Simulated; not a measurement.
All-electron atom: Pa V in [Rn] 7p1 (not the ground configuration). Calculated with a radial shooting solver on a logarithmic mesh with Libxc functionals: Dirac Kohn-Sham, PW91, spin-unpolarised, spherical densities, finite nucleus; open shells fill j = l - 1/2 first; Fermi nuclear charge, rms radius 5.6995 fm.

Normalised radial functions P(r) = r R(r) (large component), r in bohr:

```
   r/bohr * 6s1/2, o 6p1/2 (the largest magnitude, 0.998, reaches the edge; | marks zero, & curves that meet)
 0.002663                             |o *
 0.003638                             |o *
  0.00501                             |o  *
 0.006844                             | o*
 0.009426                             |  &
  0.01288                             |*  o
  0.01759                            *|   o
  0.02423                          *  |    o
   0.0331                        *    |   o
  0.04558                        *    | o
  0.06227                           o*|
  0.08507                       o     |    *
   0.1171                       o     |      *
     0.16                             o*
   0.2204                    *        |        o
   0.3011                     *       |      o
   0.4113                        o    |     *
   0.5665               o             |              *
   0.7739                        o    | *
    1.066        *                    |               o
    1.456  *                          |                         o
    1.989            *                |                  o
    2.739                        *    |       o
    3.742                            *| o
    5.153                             &
     7.04                             &
    9.618                             &
```

6s1/2: eigenvalue -87.057 eV, 5 radial nodes at r = 0.0157, 0.0645, 0.166, 0.365, 0.796 bohr, <r> = 1.46 bohr, 90 % of the charge inside 2.05 bohr. 6p1/2: eigenvalue -68.942 eV, 4 radial nodes at r = 0.0533, 0.158, 0.367, 0.834 bohr, <r> = 1.60 bohr, 90 % of the charge inside 2.27 bohr.

Run time: the calculation behind this took 0.2 s (wall time) on one thread (processor not recorded).
